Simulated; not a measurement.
The numbers below are computed, except where a source is named.
The dubnium ion Db4+, 101 electrons, occupied as [Rn] 5f14 6d1. Code: a radial shooting solver on a logarithmic mesh with Libxc functionals. Model: scalar-relativistic Kohn-Sham, PBE, spin-polarised, spherical densities, point nucleus; open shells are filled with parallel spins first (spin-orbit coupling, left out, can overturn this in heavy ions). Some entries of the table are withheld. Estimate them.

| orbital | occ. | eigenvalue (eV) | <1/r> (bohr^-1) |
|---|---|---|---|
| 1s down | 1 | -162417.1 | 162.0 |
| 1s up | 1 | -162417.1 | 162.0 |
| 2s up | 1 | -32087.14 | 38.15 |
| 2s down | 1 | -32087.11 | 38.15 |
| 2p up | 3 | -25038.89 | 28.72 |
| 2p down | 3 | -25038.87 | 28.72 |
| 3s up | 1 | -8460.324 | 13.77 |
| 3s down | 1 | -8460.319 | 13.77 |
| 3p up | 3 | -6562.733 | 11.20 |
| 3p down | 3 | -6562.728 | 11.20 |
| 3d up | 5 | -5272.384 | 10.19 |
| 3d down | 5 | -5272.369 | 10.19 |
| 4s up | 1 | -2349.064 | 6.024 |
| 4s down | 1 | -2349.046 | 6.024 |
| 4p up | 3 | -1734.440 | 5.038 |
| 4p down | 3 | -1734.423 | 5.038 |
| 4d up | 5 | -1242.613 | 4.531 |
| 4d down | 5 | -1242.593 | 4.531 |
| 4f up | 7 | -761.6703 | 4.186 |
| 4f down | 7 | -761.6521 | 4.186 |
| 5s up | 1 | -593.5260 | 2.815 |
| 5s down | 1 | -593.4805 | 2.815 |
| 5p up | 3 | -393.7967 | 2.345 |
| 5p down | 3 | -393.7605 | 2.345 |
| 5d up | 5 | -221.0493 | 1.982 |
| 5d down | 5 | -221.0145 | 1.982 |
| 6s up | 1 | -124.2672 | (1) |
| 6s down | 1 | -123.9720 | (2) |
| 6p up | 3 | -76.1842 | 0.9348 |
| 6p down | 3 | -75.5809 | 0.9387 |
| 5f up | 7 | -63.2779 | (3) |
| 5f down | 7 | -63.1261 | (4) |
| 6d up | 1 | -38.4940 | 0.6434 |
| 6d down | 0 | -37.6249 | 0.6454 |

Answer. 
(1) 6s up <1/r> (bohr^-1): 1.215
(2) 6s down <1/r> (bohr^-1): 1.218
(3) 5f up <1/r> (bohr^-1): 1.470
(4) 5f down <1/r> (bohr^-1): 1.473

Timing: the run behind this took 0.52 s of wall time on one thread (processor not recorded).
